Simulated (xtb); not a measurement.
octasulfur (S8) in a Cs ring conformation (not the usual D4d crown), singlet, geometry from GFN2-xTB; GFN2-xTB run with xtb 6.7.1.

This input is right and runs as meant.

The xtb input:
```
$ xtb mol.xyz --gfn 2 --chrg 0 --uhf 0 --json

# file mol.xyz
8

S      1.75411790    -1.78962887     0.07332880
S      1.52958456    -0.06385551     1.13564303
S      1.91565693     1.61650911     0.04727578
S      0.12771566     2.07563782    -0.95606029
S     -1.36295301     1.78306853     0.41879447
S     -2.36887737     0.11051203    -0.23977795
S     -1.52527058    -1.63948521     0.44497305
S     -0.06997411    -2.09275791    -0.92417688
```

It converges to -26.10937 Eh.

Edit:
```diff
-$ xtb mol.xyz --gfn 2 --chrg 0 --uhf 0 --json
+$ xtb mol.xyz --gfn 3 --chrg 0 --uhf 0 --json
```

Problem. Predict the outcome of the edited job.

Solution. --gfn 3 names no method. The program accepts it and gives the same energy as the correct input, -26.10937 Eh, so here the slip does no harm.

Edit:
```diff
-S     -1.52527058    -1.63948521     0.44497305
+S    -1.52527058   -1.63948521
```

Problem. Predict the outcome of the edited job.

Solution. The z coordinate of atom 7 was lost. The program stops before any SCF cycle: `-1- Error: Could not parse coordinates from xyz file`.

Edit:
```diff
 # file mol.xyz
-8
+9
 ...
 S     -1.52527058    -1.63948521     0.44497305
+S    -1.52527058   -1.63948521    0.44497305
```

Problem. Predict the outcome of the edited job.

Solution. The line of atom 7 was pasted twice. The program stops before any SCF cycle: `-1- Found *very* short distance of  0.000E+00 for S7-S8`.

Edit:
```diff
 # file mol.xyz
-8
+7
```

Problem. Predict the outcome of the edited job.

Solution. The first line of the XYZ file counts one atom too few, so the last atom is dropped and an S7 fragment is computed. The run ends without an error, but with the wrong result: -22.78143 Eh against -26.10937 Eh for the correct input (3.33 Eh). Signs: gap 0.20 eV in place of 2.37 eV; gradient norm 0.068 Eh/bohr in place of 0.000 Eh/bohr.
